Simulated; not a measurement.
Results of a calculation; reference values are marked as such.
All-electron atom: Mt in [Rn] 5f14 6d7 7s2 (a chosen configuration; the ground configuration is not known).

Code: a radial shooting solver on a logarithmic mesh with Libxc functionals. Model: scalar-relativistic Kohn-Sham, PBEsol, spin-polarised, spherical densities, finite nucleus; open shells are filled with parallel spins first (spin-orbit coupling, left out, can overturn this in heavy ions); Fermi nuclear charge, rms radius 6.02 fm (estimated from 0.836 A^(1/3) + 0.57 fm).

Energy parts (hartree):
| part | energy |
|---|---|
| total | -43579.6589 |
| kinetic | 56356.1628 |
| electron-nucleus | -114971.8003 |
| Hartree | 15674.1224 |
| exchange-correlation | -638.1438 |

Orbitals (lengths in bohr, moments of r in powers of bohr; r(90%) holds 90 % of the orbital's charge):
orbital  occ.  eigenvalue (hartree)  r(90%)
1s down     1             -6556.624  0.0196
1s up       1             -6556.624  0.0196
2s up       1             -1316.803  0.0685
2s down     1             -1316.800  0.0685
2p up       3             -1008.802  0.0709
2p down     3             -1008.800  0.0709
3s up       1             -350.0073   0.167
3s down     1             -350.0060   0.167
3p up       3             -267.4772   0.182
3p down     3             -267.4759   0.182
3d up       5             -214.3161   0.173
3d down     5             -214.3140   0.173
4s up       1             -98.18589   0.344
4s down     1             -98.18335   0.344
4p up       3             -71.44493   0.387
4p down     3             -71.44261   0.386
4d up       5             -51.20466   0.408
4d down     5             -51.20191   0.408
4f up       7             -31.97274   0.402
4f down     7             -31.97012   0.402
5s up       1             -24.58246   0.673
5s down     1             -24.57656   0.673
5p up       3             -15.75299   0.780
5p down     3             -15.74775   0.780
5d up       5              -8.49117   0.902
5d down     5              -8.48585   0.902
6s up       1              -4.12795    1.41
6s down     1              -4.10326    1.41
6p up       3              -1.88090    1.81
5f up       7              -1.83836    1.18
6p down     3              -1.83472    1.80
5f down     7              -1.82668    1.18
7s up       1              -0.31762    3.89
7s down     1              -0.27387    4.04
6d up       5              -0.24235    3.03
6d down     2              -0.18537    3.16

The highest occupied level is 6d down at -5.044 eV. The density falls to 0.001 e/bohr^3 at r = 4.52 bohr. The spin density at the nucleus is 7.88 e/bohr^3 (1s -0.38, 2s -5.82, 3s 1.99, 4s 3.21, 5s 0.33, 6s -90.07, 7s 98.61). Summed over all electrons, <r^2> = 81.66 bohr^2, which gives a Langevin (diamagnetic) susceptibility term of -64.7 x 10^-6 cm^3/mol.

The run behind this took 0.38 s of wall time on one thread (processor not recorded).
